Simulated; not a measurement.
A set of 12 reactions (ligand exchange), with CCSD(T)/CBS values in kJ/mol:

| reaction | ΔE |
| --- | --- |
| `CS[SiH2][SiH3]` + H₂Se → `CS[SiH2][SeH]` + SiH₄ | -67.0 |
| `N[SiH2][S][GeH3]` + `[NH2][GeH2][OH]` → `N[SiH2][O][GeH2][NH2]` + `[SH][GeH3]` | -58.7 |
| `[NH2][AlH][N]([SiH3])[SiH3]` + `BO` → `B[O][AlH][NH2]` + `[SiH3]N[SiH3]` | -31.3 |
| `C[CH2][AlH][AlH][SiH3]` + H₂S → `C[CH2][AlH][SH]` + `[AlH2][SiH3]` | -117.6 |
| `BB[SiH2]C` + NH₃ → `C[SiH2]BN` + BH₃ | -128.6 |
| `C[SiH](C)[SiH2]Cl` + `BO` → `BO[SiH](C)C` + `[SiH3]Cl` | -95.8 |
| `F[SiH](Br)N[SiH3]` + `S[SiH]1CO1` → `[SiH3]S[SiH]1CO1` + `N[SiH](F)Br` | -7.7 |
| `S[SiH](S)Cl` + NH₃ → `N[SiH](S)Cl` + H₂S | -6.8 |
| `CB(N)Cl` + PH₃ → `CB(N)P` + HCl | 80.6 |
| `[OH][GaH][Si](F)(F)F` + H₂Se → `[OH][GaH][SeH]` + `F[SiH](F)F` | -108.7 |
| `FC[SiH2]S` + H₂Se → `S[SiH2][SeH]` + `CF` | -83.0 |
| `FC([SiH3])SS` + `N=C(F)F` → `FC(F)=N[SiH3]` + `FCSS` | -66.0 |

Program: an electronic-structure code. Geometries: PBE0-D4/def2-TZVP. ΔE: electronic, gas phase. CCSD(T)/CBS is the MP2 limit (def2-TZVPP, def2-QZVPP) plus CCSD(T) − MP2 in def2-TZVPP, frozen cores. This one scheme is used for every species. DFT in def2-TZVPP. B3LYP here is the variant with VWN-RPA as its local correlation; programs differ in this. For Br, Ga, Ge, Se outer-core shells are correlated without core-valence functions, which leaves a few kJ/mol of doubt a bond. Scalar relativity is left out up to krypton. Each species was taken in one conformer, which may not be the lowest.

Task: Give the mean, mean absolute and largest difference (level minus CCSD(T)/CBS, kJ/mol) for: r2SCAN-D4, PBE0-D4, ωB97X-V, ωB97M-V, B2PLYP, r2SCAN, PBE0, B3LYP, MP2/def2-TZVPP, SCS-MP2/def2-TZVPP, CCSD(T)/def2-TZVPP, HF/CBS(def2), MP2/CBS(def2), CCSD/CBS(def2). (Best estimate.)

Result: Computed: 
| level | mean | mean absolute | largest |
| --- | --- | --- | --- |
| r2SCAN-D4 | 2.2 | 3.5 | 12.5 |
| PBE0-D4 | 5.4 | 6.9 | 18.7 |
| ωB97X-V | 1.2 | 3.2 | 8.8 |
| ωB97M-V | -0.1 | 3.5 | -8.9 |
| B2PLYP | -2.2 | 4.5 | -9.9 |
| r2SCAN | 1.8 | 3.7 | 12.5 |
| PBE0 | 4.4 | 6.3 | 15.3 |
| B3LYP | -0.7 | 5.9 | -16.6 |
| MP2/def2-TZVPP | -3.8 | 4.7 | -10.6 |
| SCS-MP2/def2-TZVPP | -4.3 | 5.8 | -12.7 |
| CCSD(T)/def2-TZVPP | 0.3 | 2.7 | -6.2 |
| HF/CBS(def2) | -10.6 | 14.8 | -30.6 |
| MP2/CBS(def2) | -4.1 | 5.8 | -12.6 |
| CCSD/CBS(def2) | -1.2 | 1.9 | -5.0 |

The largest T1 diagnostic in the set is 0.014, for `[OH][GaH][Si](F)(F)F` (customary mark 0.02).

CCSD(T)/CBS is a level of theory with its own doubt, and the functionals carry their triple-zeta basis error, so these figures describe this set and don't rank the functionals.

Wall-clock times of runs on species here (2 to 15 atoms): PBE0-D4/def2-TZVPP single point (43 runs), 0.2 to 11 s each on 2 to 4 threads, plus one NVIDIA H100 GPU for 2 of the runs; B97M-V/def2-TZVPP single point (33 runs), 0.55 to 26 s each on 2 to 4 threads; wB97M-V/def2-TZVPP single point (43 runs), 0.7 to 32 s each on 2 to 4 threads, plus one NVIDIA H100 GPU for 2 of the runs; CCSD(T)/def2-QZVPP single point (14 runs), 0.95 to 37 s each on 2 threads, plus one NVIDIA H100 GPU for 4 of the runs; PBE0-D4/def2-TZVP relaxation (43 runs), 0.6 s to 3.9 min each on 2 to 4 threads, plus one NVIDIA H100 GPU for 2 of the runs; PBE0-D4/def2-TZVP vibrational analysis (33 runs), 1.5 s to 6.4 min each on 2 to 4 threads. They ran on various AMD EPYC, Arm Neoverse and Intel Xeon processors (where recorded). Some hosts and some GPUs were shared, and the program was a development build.
